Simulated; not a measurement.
Results of a calculation; reference values are marked as such.
Sg I, configuration [Rn] 5f14 6d4 7s2.

Level of theory: scalar-relativistic Kohn-Sham, LDA (Slater exchange, VWN5 correlation), spin-polarised, spherical densities, finite nucleus; open shells are filled with parallel spins first (spin-orbit coupling, left out, can overturn this in heavy ions); Fermi nuclear charge, rms radius 5.97 fm (estimated from 0.836 A^(1/3) + 0.57 fm); hard spherical wall at 8 bohr (a radial shooting solver on a logarithmic mesh with Libxc functionals).

Energy parts (eV):
total: -1100303.25
kinetic: 1393315.96
electron-nucleus: -2876758.58
Hartree: 399342.45
exchange-correlation: -16203.08

Orbitals (lengths in bohr, moments of r in powers of bohr; r(90%) holds 90 % of the orbital's charge):
| orbital | occ. | eigenvalue (eV) | <r^4> | r(90%) |
|---|---|---|---|---|
| 1s up | 1 | -165581.6 | 8.816e-08 | 0.0205 |
| 1s down | 1 | -165581.6 | 8.816e-08 | 0.0205 |
| 2s up | 1 | -32821.44 | 0.00001115 | 0.0719 |
| 2s down | 1 | -32821.37 | 0.00001115 | 0.0719 |
| 2p up | 3 | -25596.87 | 0.00001217 | 0.0734 |
| 2p down | 3 | -25596.81 | 0.00001217 | 0.0734 |
| 3s up | 1 | -8651.437 | 0.0003935 | 0.175 |
| 3s down | 1 | -8651.408 | 0.0003935 | 0.175 |
| 3p up | 3 | -6706.159 | 0.0005385 | 0.189 |
| 3p down | 3 | -6706.129 | 0.0005385 | 0.189 |
| 3d up | 5 | -5379.473 | 0.0004272 | 0.179 |
| 3d down | 5 | -5379.424 | 0.0004272 | 0.179 |
| 4s up | 1 | -2385.206 | 0.007462 | 0.362 |
| 4s down | 1 | -2385.147 | 0.007462 | 0.362 |
| 4p up | 3 | -1753.910 | 0.01141 | 0.403 |
| 4p down | 3 | -1753.852 | 0.01141 | 0.403 |
| 4d up | 5 | -1248.703 | 0.01390 | 0.425 |
| 4d down | 5 | -1248.637 | 0.01390 | 0.425 |
| 4f up | 7 | -757.7630 | 0.01324 | 0.422 |
| 4f down | 7 | -757.7012 | 0.01324 | 0.422 |
| 5s up | 1 | -578.5117 | 0.1136 | 0.711 |
| 5s down | 1 | -578.3833 | 0.1136 | 0.711 |
| 5p up | 3 | -371.3885 | 0.2007 | 0.821 |
| 5p down | 3 | -371.2688 | 0.2006 | 0.821 |
| 5d up | 5 | -192.7036 | 0.3669 | 0.957 |
| 5d down | 5 | -192.5658 | 0.3657 | 0.957 |
| 5f up | 7 | -29.4987 | 1.502 | 1.34 |
| 5f down | 7 | -29.1032 | 1.437 | 1.33 |
| 6s up | 1 | -90.7253 | 2.443 | 1.53 |
| 6s down | 1 | -89.9813 | 2.395 | 1.53 |
| 6p up | 3 | -40.7634 | 6.809 | 1.98 |
| 6p down | 3 | -39.3809 | 6.613 | 1.97 |
| 6d up | 4 | -4.3520 | 72.22 | 3.62 |
| 6d down | 0 | -2.5458 | 90.75 | 3.87 |
| 6f up | 0 | 6.7148 | 806.4 | 6.48 |
| 6f down | 0 | 7.1592 | 858.8 | 6.54 |
| 7s up | 1 | -7.4493 | 138.0 | 4.27 |
| 7s down | 1 | -5.8853 | 163.7 | 4.49 |
| 7p up | 0 | -0.9432 | 420.4 | 5.68 |
| 7p down | 0 | -0.1253 | 473.9 | 5.84 |
| 7d up | 0 | 4.9375 | 844.9 | 6.53 |
| 7d down | 0 | 5.4305 | 864.7 | 6.57 |

The highest occupied level is 6d up at -4.352 eV. The electron density at the nucleus is 2.33e+07 e/bohr^3 (large components only). Summed over all electrons, <r^2> = 83.79 bohr^2, which gives a Langevin (diamagnetic) susceptibility term of -66.4 x 10^-6 cm^3/mol.

The calculation behind this needed 0.47 s (wall time) on one thread (processor not recorded).
